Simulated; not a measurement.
Fr85+, configuration 1s1 6d1 (not the ground configuration). Method: non-relativistic Kohn-Sham, PBE, spin-polarised, spherical densities, point nucleus; open shells are filled with parallel spins first (spin-orbit coupling, left out, can overturn this in heavy ions); relativity is left out, which matters for an element this heavy; computed with a radial shooting solver on a logarithmic mesh with Libxc functionals.

Radial electron density D(r) = 4 pi r^2 rho(r):

```
   r/bohr * D(r) (the largest magnitude, 46.8, reaches the edge; | marks zero)
 0.002081 |        *
 0.002688 |             *
 0.003472 |                   *
 0.004449 |                           *
 0.005747 |                                     *
 0.007423 |                                              *
 0.009589 |                                                     *
  0.01239 |                                                      *
    0.016 |                                                *
  0.02067 |                                   *
   0.0267 |                    *
  0.03449 |        *
  0.04455 |  *
  0.05755 |*
  0.07434 |*
  0.09603 *
    0.124 *
   0.1602 |*
    0.207 |*
   0.2652 *
   0.3426 | *
   0.4426 *
   0.5717 | *
   0.7385 |  *
    0.954 *
    1.232 *
```

D(r) has 4 maxima, at r = 0.0115, 0.184, 0.351, 0.650 bohr.

Timing: the run behind this took 0.03 s of wall time on one thread (processor not recorded).
